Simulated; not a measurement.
Values are calculated unless marked as measured or tabulated.
Correlation energies from several functionals, in hartree. Species: Os3+ [Xe] 4f14 5d5; Ge4+ [Ar] 3d10; K [Ar] 4s1; Mn [Ar] 3d5 4s2. Level of theory: non-relativistic Kohn-Sham, exchange-only LDA, spin-polarised, spherical densities, point nucleus (a radial shooting solver on a logarithmic mesh with Libxc functionals). Every spin shell is full or empty, so the densities are truly spherical. Functionals are evaluated on that one density, not self-consistently.

functional,Os3+,Ge4+,K,Mn
PW92,-7.6514,-2.6702,-1.4867,-2.0491
Wigner,-3.8653,-1.5129,-0.94673,-1.2105
PBE,-4.4679,-1.4068,-0.72852,-1.0388
PBEsol,-5.0058,-1.6066,-0.84717,-1.2018
LYP,-3.9613,-1.4038,-0.78070,-1.0828
P86,-5.0159,-1.5943,-0.83164,-1.1882
AM05,-7.2088,-2.4663,-1.3513,-1.8764
OP (B88),-3.8796,-1.3747,-0.75162,-1.0345
revTPSS,-4.4988,-1.4280,-0.74869,-1.0650
r2SCAN,-4.5178,-1.4090,-0.72849,-1.0647
Tao-Mo,-4.3647,-1.3443,-0.67292,-0.97918

Time and hardware: 4 timed runs behind this took 0.15 to 0.31 s of wall time each, on one thread (processor not recorded).
